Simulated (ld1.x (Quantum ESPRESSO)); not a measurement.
## Building the TM potential for Th (PBE, fully relativistic).

* Element: thorium
* Generator: ld1.x (Quantum ESPRESSO) 7.5
* Type: norm-conserving Troullier–Martins (Kleinman–Bylander form)
* Functional: PBE
* Relativity: fully relativistic
* Frozen core: [Xe] 4f14 5d10 6s2
* Valence charge: 10
* Reference configuration: 5f0 6p6 6d2 7s1.5 7p0.5
* Partial waves: 7s (bound): rc 3.45 bohr; 6p (bound): rc 2.64 bohr; 6d (bound): rc 2.75 bohr; 5f (bound, empty): rc 1.80 bohr
* Local potential: all-electron potential smoothed inside 3.35 bohr (lloc = -2)
* Core correction: none

Open shells are filled in proportion to 2j + 1 (rel_dist='average').

Occupied shells without a wave of their own: 7p. They enter only through the test configuration that unscreens the potential.

Poles of the logarithmic derivatives, all-electron (AE) and pseudo (PS). s: poles at -3.4, 0.9 (AE) and 0.3, 1.1, 4.8 (PS) Ry. p1/2: poles at -2.2, 1.6 (AE) and -2.2, 1.9 (PS) Ry. p3/2: poles at -1.5, 2.1 (AE) and -1.5, 2.3 (PS) Ry. d3/2: poles at 0.1, 3.7 (AE) and 0.1, 3.9 (PS) Ry. d5/2: poles at 0.2, 3.9 (AE) and 0.2, 4.0 (PS) Ry. f5/2: poles at -0.3, 2.3 (AE) and -0.3, 3.0 (PS) Ry. f7/2: poles at -0.2, 2.4 (AE) and -0.2, 3.0 (PS) Ry. Test radius 3.74 bohr.

- Ghost test: no extra level below or beside the all-electron valence levels (s, p1/2, p3/2, d3/2, d5/2, f5/2, f7/2 tested) (spherical-Bessel basis up to 400 Ry, 20 bohr box)
- Configuration tests: 1 of 7 tests not solved or not reliable

Run time: the calculation behind this took 4.9 s of wall time on one thread (processor not recorded).
